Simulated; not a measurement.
Compare A (`[NH2][Zn][CH2]F`) with its isomer B (`N[CH2][Zn][F]`).

Computed with an electronic-structure code on PBE0-D4/def2-TZVP structures; ΔE is electronic, products minus reactants. CCSD(T)/CBS adds triple-zeta CCSD(T) − MP2 to the extrapolated MP2 energy (def2 sets, frozen cores). Functionals use def2-TZVPP. B3LYP here is the variant with VWN-RPA as its local correlation; programs differ in this. Scalar relativity is left out up to krypton. Each species was taken in one conformer, which may not be the lowest.

(1) Which isomer does CCSD(T)/CBS put lower? Give the gap. (Best estimate.)

(2) Give E(B) − E(A) in kJ/mol with B3LYP, HF/def2-TZVPP, PBE0-D4, MP2/def2-TZVPP, B2PLYP, r2SCAN-D4, PBE-D4. (Best estimate.)

Largest T1 diagnostic: 0.015.

Results:

(1) The program gave: B, by 84.9 kJ/mol.

(2) The program gave: B3LYP -78.4, HF/def2-TZVPP -85.4, PBE0-D4 -81.1, MP2/def2-TZVPP -83.7, B2PLYP -80.5, r2SCAN-D4 -79.2, PBE-D4 -78.6. None reverses the order clearly.

Wall-clock times of runs on species here (8 atoms): PBE-D4/def2-TZVPP single point (2 runs), 2 to 2.8 s each on 2 to 4 threads; PBE0-D4/def2-TZVP vibrational analysis, 2 min on 2 threads. They ran on Arm Neoverse V1 or Arm Neoverse V2. The hosts were shared, and the program was a development build.
